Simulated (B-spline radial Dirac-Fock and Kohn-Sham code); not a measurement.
**Satellites and hypersatellites of the K lines of Po⁴⁺**

System: Po⁴⁺, configuration [Xe] 4f14 5d10 6s2.

Level of theory: Dirac-Fock (average of configuration) total-energy differences with a finite nucleus, the Breit interaction including its frequency dependence, and self-energy and vacuum-polarisation corrections; an atomic code on a B-spline grid. Each two-hole energy is an average over J within one jj subconfiguration, not an observable level; in light atoms, where LS coupling holds, the j-resolved values are not observed lines, and for a K spectator the Kα1 hypersatellite is nearly forbidden. Electron correlation is not included.

Lines without a spectator: Kα2 (K-L2) 76857.0 eV, Kα1 (K-L3) 79285.2 eV, Kβ3 (K-M2) 89245.7 eV, Kβ1 (K-M3) 89796.7 eV. Shifts in eV with one spectator hole (a dash: not computed, or left out as unreliable):

```
spectator hole      Kα2      Kα1      Kβ3      Kβ1
        K (1s)  +1198.0  +1318.9  +1559.8  +1588.6
    L2 (2p1/2)   +161.3   +225.9        –   +407.6
    L3 (2p3/2)   +105.1   +121.8   +278.5        –
    M2 (3p1/2)        –    +37.5    +67.2    +80.1
    M3 (3p3/2)   +17.04        –    +51.4    +53.2
    M4 (3d3/2)    +5.35    +2.25        –        –
    M5 (3d5/2)    -0.71    +4.22        –        –
```
